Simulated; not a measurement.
Q: These are the eigenvalues of the occupied orbitals of an atom or ion with whole-number occupations (eV). All-electron calculation, scalar-relativistic Kohn-Sham, PBE, spin-polarised, spherical densities, finite nucleus; Fermi nuclear charge, rms radius of each element as measured or else 0.836 A^(1/3) + 0.57 fm. Program: a radial shooting solver on a logarithmic mesh with Libxc functionals.

| orbital | eigenvalue |
|---|---|
| 1s | -98405.68 |
| 2s | -19923.99 |
| 2p | -17334.45 |
| 3s | -6687.097 |
| 3p | -5947.104 |
| 3d | -5249.713 |
| 4s | -3143.534 |
| 4p | -2868.566 |

Which element is it, and in what charge state? The configuration may be excited. Open shells, if any, are filled with parallel spins first.

A: Z = 85, astatine, charge +49: At49+ in [Kr]. The list shows which subshells hold electrons but not how many an open one holds; the 1s level, -3616.3 hartree, gives Z - s = 85.0 by -(Z - s)^2/2, which with screening and relativity narrows Z to a few neighbours, and the depths of the outer levels then fix element, charge and occupations together.

Timing: the calculation behind this took 0.25 s on one thread (processor not recorded).
